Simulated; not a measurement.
Gas-phase electronic energies from the program, PBE0-D4/def2-TZVP geometries. CCSD(T)/CBS is the MP2 limit (def2-TZVPP, def2-QZVPP) plus CCSD(T) − MP2 in def2-TZVPP, frozen cores. Double bonds are as drawn, so ΔE can hold a change between cis and trans. Functionals use def2-TZVPP. B3LYP here is the variant with VWN-RPA as its local correlation; programs differ in this. Each species was taken in one conformer, which may not be the lowest.

Consider the formal exchange of groups at the Si–N bond: `BN(C)[SiH2]C` + `F/C=C/Cl` → `C[SiH2]/C(Cl)=C\F` + `BNC`.

Is it downhill or uphill in electronic energy at CCSD(T)/CBS, and by how much? (An estimate is asked.)

The calculation gave: Uphill: ΔE = +6.7 kcal/mol.

What do these levels give: ωB97X-V, ωB97M-V, B2PLYP, PBE, r2SCAN, PBE0, B3LYP, HF/def2-TZVPP, MP2/def2-TZVPP, CCSD(T)/def2-TZVPP, SCS-MP2/def2-QZVPP, HF/CBS(def2)? (Estimate.)

The program gave: ωB97X-V 6.3, ωB97M-V 6.3, B2PLYP 6.4, PBE 4.4, r2SCAN 5.5, PBE0 5.2, B3LYP 5.8, HF/def2-TZVPP 7.9, MP2/def2-TZVPP 7.0, CCSD(T)/def2-TZVPP 6.9, SCS-MP2/def2-QZVPP 7.2, HF/CBS(def2) 8.2 kcal/mol.

Largest T1 diagnostic among the species: 0.012.

From PBE to PBE0 (25 % exact exchange), in def2-TZVPP and without D4, ΔE moves by +0.9 kcal/mol. In def2-TZVPP, CCSD(T) changes the Hartree–Fock value by −0.9 kcal/mol (the triples alone add −0.3 kcal/mol) and MP2 changes it by −0.9 kcal/mol.

Wall-clock times of runs on species here (6 to 15 atoms): PBE0-D4/def2-TZVPP single point (4 runs), 0.85 to 3.3 s each on 2 to 4 threads, plus one NVIDIA H100 GPU for one of the runs; PBE0-D4/def2-TZVP vibrational analysis (3 runs), 28 s to 3.4 min each on 2 to 4 threads. They ran on AMD EPYC 7R13 or Arm Neoverse V2 (where recorded). Some hosts and some GPUs were shared with other jobs. The program was a development build.
